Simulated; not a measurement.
Reaction (redistribution): `O[SiH](F)[Si](O)(O)O` + `C=CS[SiH3]` → `C=CS[Si](O)(O)O` + `O[SiH](F)[SiH3]`

Computed with an electronic-structure code on PBE0-D4/def2-TZVP structures; ΔE is electronic, products minus reactants. CCSD(T)/CBS adds triple-zeta CCSD(T) − MP2 to the extrapolated MP2 energy (def2 sets, frozen cores). DFT in def2-TZVPP. Each species was taken in one conformer, which may not be the lowest.

Is it downhill or uphill in electronic energy at CCSD(T)/CBS, and by how much? (Estimate.)

The calculation gave: Downhill: ΔE = -0.19 eV.

What do these levels give: PBE0-D4, B2PLYP, HF/def2-TZVPP, CCSD/def2-TZVPP, CCSD(T)/def2-TZVPP, HF/CBS(def2)? (Estimate.)

The program gave: PBE0-D4 -0.21, B2PLYP -0.15, HF/def2-TZVPP -0.11, CCSD/def2-TZVPP -0.18, CCSD(T)/def2-TZVPP -0.20, HF/CBS(def2) -0.11 eV.

Largest T1 diagnostic among the species: 0.013.

The D4 term adds −0.06 eV with B3LYP and −0.03 eV with PBE0; it sums over pairs of atoms, weighted by their polarisabilities, and B3LYP, whose exchange is more repulsive, gets the larger term. In def2-TZVPP, CCSD(T) changes the Hartree–Fock value by −0.09 eV (the triples alone add −0.02 eV) and MP2 changes it by −0.08 eV.

B3LYP here is the variant with VWN-RPA as its local correlation; programs differ in this.

Wall times of runs on species here (9 to 13 atoms): PBE0-D4/def2-TZVPP single point (4 runs), 2.3 to 7.5 s each on 2 threads, plus one NVIDIA H100 GPU for 2 of the runs; PBE0-D4/def2-TZVP vibrational analysis (2 runs), 3.6 to 5 min each on 2 threads. The processor was AMD EPYC 7R13 (where recorded). Some hosts and some GPUs were shared, so the times are rough. The program was a development build.
